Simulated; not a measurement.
**What each rung costs, and what it gives**

The pair of Ag⁺ (SMILES [Ag+], atom 1) and OCS (SMILES O=C=S, atoms 2–4), both closed shells, in one local arrangement (a lower one may exist), relaxed at PBE0-D4/def2-TZVP:

```json
{"atom": "Ag1", "x (Å)": "-1.2414", "y (Å)": "-0.7524", "z (Å)": "-2.1579"}
{"atom": "O2", "x (Å)": "-0.4511", "y (Å)": "-0.1974", "z (Å)": "-0.1313"}
{"atom": "C3", "x (Å)": "0.3395", "y (Å)": "0.2112", "z (Å)": "0.6370"}
{"atom": "S4", "x (Å)": "1.3531", "y (Å)": "0.7385", "z (Å)": "1.6522"}
```

Interaction energies are counterpoise-corrected; the time is that of the whole pair.

Program: an electronic-structure code. Basis: as named in each row. Cores are frozen in the correlated methods. Filled d shells of the heavier atoms are correlated. Core potentials replace the inner electrons of the atoms past krypton. B3LYP uses VWN-RPA correlation. Extrapolation: Hartree–Fock as exp(−7.88 √X), correlation as X^−2.97.

Times are rough, for one single point on 4 threads of a shared host (Arm Neoverse N1).

The estimate by CCSD(T) at an estimated basis limit (MP2 extrapolated from triple and quadruple zeta, plus CCSD(T) − MP2 in triple zeta) is -20.76 kcal/mol.

```tsv
method	basis	time (s)	interaction energy (kcal/mol)	method less estimate
SPW92	def2-SVP	under 1	-30.41	-9.65
PBE-D4	def2-SVP	under 1	-23.15	-2.39
PBE0-D4	def2-SVP	1	-21.33	-0.57
revPBE-D4	def2-TZVPPD	2	-20.12	0.64
CCSD(T)	def2-SVP	2	-18.08	2.68
PBE-D4	def2-TZVPPD	2	-22.47	-1.71
BLYP-D4	def2-TZVPPD	2	-23.22	-2.46
PBE0-D4	def2-TZVPPD	3	-20.76	0.00
HSE06-D4	def2-TZVPPD	3	-20.69	0.07
B3LYP-D4	def2-TZVPPD	3	-22.13	-1.36
r2SCAN-D4	def2-TZVPPD	5	-22.83	-2.07
B2PLYP	def2-TZVPPD	6	-19.88	0.88
wB97M-V	def2-SVP	6	-21.18	-0.42
B97M-V	def2-TZVPPD	8	-21.59	-0.83
wB97X-V	def2-TZVPPD	8	-19.77	0.99
wB97M-V	def2-TZVPPD	9	-20.11	0.65
MP2	def2-QZVPPD	10	-20.26	0.50
CCSD(T)	def2-TZVPPD	34	-18.36	2.40
```

No T1 diagnostic of these runs exceeds 0.021.
